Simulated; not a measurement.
Isolated molecules relaxed with PBE0-D4/def2-TZVP; ΔE leaves out vibrations. CCSD(T)/CBS adds triple-zeta CCSD(T) − MP2 to the extrapolated MP2 energy (def2 sets, frozen cores). This one scheme is used for every species. DFT in def2-TZVPP. One conformer a species, not always the lowest.

Reaction (formal exchange of groups at the Si–Cl bond): `B[SiH](C)Cl` + CH₃OH → `B[SiH](C)CO` + HCl

(1) Is it downhill or uphill in electronic energy at CCSD(T)/CBS, and by how much? (An estimate is asked.)

(2) What do these levels give: B97M-V, r2SCANh, r2SCAN0, CCSD(T)/def2-SVP, HF/def2-TZVPP, SCS-MP2/def2-QZVPP? (Estimate.)

Largest T1 diagnostic among the species: 0.011.

Results:

(1) The program gave: Uphill: ΔE = +119.6 kJ/mol.

(2) The calculation gave: B97M-V 123.7, r2SCANh 123.2, r2SCAN0 124.8, CCSD(T)/def2-SVP 111.7, HF/def2-TZVPP 138.6, SCS-MP2/def2-QZVPP 125.2 kJ/mol.

From PBE to PBE0 (25 % exact exchange), in def2-TZVPP and without D4, ΔE moves by +4.7 kJ/mol. At CCSD(T), def2-SVP lies −7.9 kJ/mol from the extrapolated value and def2-TZVPP −4.0 kJ/mol.

Wall times of runs on species here (2 to 14 atoms): PBE0-D4/def2-TZVPP single point (4 runs), 0.2 to 4.1 s each; PBE0-D4/def2-TZVP vibrational analysis (4 runs), 1.5 s to 2.7 min each. They ran on 2 to 4 threads of AMD EPYC 9B14 or Arm Neoverse V2 (where recorded). Some hosts were shared, so the times are rough. The program was a development build.
